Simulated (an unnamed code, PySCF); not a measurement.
Energy difference 2 R1 → P1, each structure at its B3LYP-D3(BJ)/def2-SVP stationary point, reached from a drawn start (curvature not checked).
R1: Cl3Ga (SMILES [Cl][Ga]([Cl])[Cl]), charge 0, multiplicity 1.
P1, Cl6Ga2 (SMILES [Cl][Ga-]1([Cl])[Cl+][Ga-]([Cl])([Cl])[Cl+]1) (charge 0, multiplicity 1, Z-matrix in Å and degrees):
```
Ga
Cl 1 2.1373
Cl 1 2.1374 2 124.07
Cl 1 2.3547 2 109.31 3 131.26
Cl 1 2.3548 2 109.30 4 97.50
Ga 4 2.3550 1 89.61 2 110.72
Cl 6 2.1373 4 109.31 1 -110.70
Cl 6 2.1374 7 124.10 5 -131.25
```

P less R. No zero-point or thermal terms; no spin–orbit coupling.

Codes used: unnamed code (Gaussian basis) for Hartree–Fock, density functionals and correlated methods; PySCF for the D3/D4 terms. Each number belongs to the level named beside it.

### Question
One of these levels gives -106.4 kJ/mol for the reaction energy. Name it.
A) HF/def2-TZVPP
B) BLYP-D3(BJ)/def2-TZVPP
C) PBE-D4/def2-TZVPP

### Answer
C, PBE-D4/def2-TZVPP. The others give -58.2 (HF/def2-TZVPP), -96.1 (BLYP-D3(BJ)/def2-TZVPP)

The unnamed code is a quantum-chemistry and plane-wave program.
